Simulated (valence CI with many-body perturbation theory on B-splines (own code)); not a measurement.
Values are calculated unless marked as measured or tabulated.
**Level structure of Ds39+**

Method: configuration interaction combined with many-body perturbation theory (CI+MBPT): three valence electrons over a frozen Dirac-Fock core [Xe] 4f14, radial functions for each j: 7 s, 7 p, 8 d, 6 f, 4 g, 1 h, with the one-electron correlation potential Σ1 (screened to all orders), the two-electron term Σ2, the three-electron term Σ3, Breit, model QED; selected single and double excitations, second order for the rest, scaled by the run's own slope (own B-spline code, finite nucleus).

No measured spectrum was set against this ion. As an estimate, large intervals hold to a few tenths of a per cent, small ones and those within an open d or f shell to about a per cent. Only levels of the ground parity were solved; by the run's estimate the other parity begins above the list, which can be wrong where configurations are misplaced.

Levels 1 to 19 of 19, with energies above the lowest level, (5d3/2^3) J=3/2. "Leading %" is the weight of the configuration and term that name the level; weights of strongly mixed levels are sums over their largest components and can fall short, so below about 35 % the name and the second component can differ from the true leading terms, or belong to a minority configuration. In the jj column 3d3/2^4 stands for four electrons in 3d with j = 3/2.

| No. | Configuration | Term | J | E (eV) | Leading % | Leading jj | g |
| --- | --- | --- | --- | --- | --- | --- | --- |
| 1 | 5d³ | ²D | 3/2 | 0.00 | 42 | 5d3/2^3 (99 %) | 0.753 |
| 2 | 5d³ | ⁴F | 5/2 | 33.55 | 79 | 5d3/2^2 5d5/2 (100 %) | 1.063 |
| 3 | 5d³ | ⁴P | 3/2 | 35.18 | 38 | 5d3/2^2 5d5/2 (100 %) | 1.162 |
| 4 | 5d³ | ⁴P | 1/2 | 36.94 | 56 | 5d3/2^2 5d5/2 (100 %) | 1.788 |
| 5 | 5d³ | ²H | 9/2 | 36.95 | 49 | 5d3/2^2 5d5/2 (100 %) | 1.030 |
| 6 | 5d³ | ²G | 7/2 | 37.00 | 50 | 5d3/2^2 5d5/2 (99 %) | 1.036 |
| 7 | 5d³ | ²D | 5/2 | 44.36 | 50 | 5d3/2^2 5d5/2 (99 %) | 1.213 |
| 8 | 5d³ | ⁴F | 7/2 | 69.89 | 72 | 5d3/2 5d5/2^2 (100 %) | 1.141 |
| 9 | 5d³ | ⁴F | 9/2 | 71.64 | 48 | 5d3/2 5d5/2^2 (99 %) | 1.134 |
| 10 | 5d³ | ⁴P | 3/2 | 72.80 | 40 | 5d3/2 5d5/2^2 (100 %) | 1.104 |
| 11 | 5d³ | ²P | 1/2 | 73.74 | 56 | 5d3/2 5d5/2^2 (100 %) | 1.541 |
| 12 | 5d³ | ⁴P | 5/2 | 73.85 | 48 | 5d3/2 5d5/2^2 (99 %) | 1.335 |
| 13 | 5d³ | ²H | 11/2 | 74.63 | 100 | 5d3/2 5d5/2^2 (100 %) | 1.087 |
| 14 | 5d³ | ²F | 7/2 | 77.06 | 75 | 5d3/2 5d5/2^2 (99 %) | 1.081 |
| 15 | 5d³ | ²D | 5/2 | 77.08 | 44 | 5d3/2 5d5/2^2 (99 %) | 1.078 |
| 16 | 5d³ | ²D | 3/2 | 83.36 | 84 | 5d3/2 5d5/2^2 (99 %) | 0.856 |
| 17 | 5d³ | ²G | 9/2 | 107.96 | 47 | 5d5/2^3 (99 %) | 1.178 |
| 18 | 5d³ | ²P | 3/2 | 111.79 | 45 | 5d5/2^3 (99 %) | 1.170 |
| 19 | 5d³ | ²D | 5/2 | 114.97 | 58 | 5d5/2^3 (99 %) | 1.179 |

The ionisation energy to 5d² ³F2 of the next ion comes out as 1413.5 eV (NIST: 1412 ± 4 eV (theoretical)). All 19 levels together are meant to be complete up to 119.57 eV.

Timing: the run behind this took 60 s on one thread of Arm Neoverse V1. The host was shared, so the time is rough.
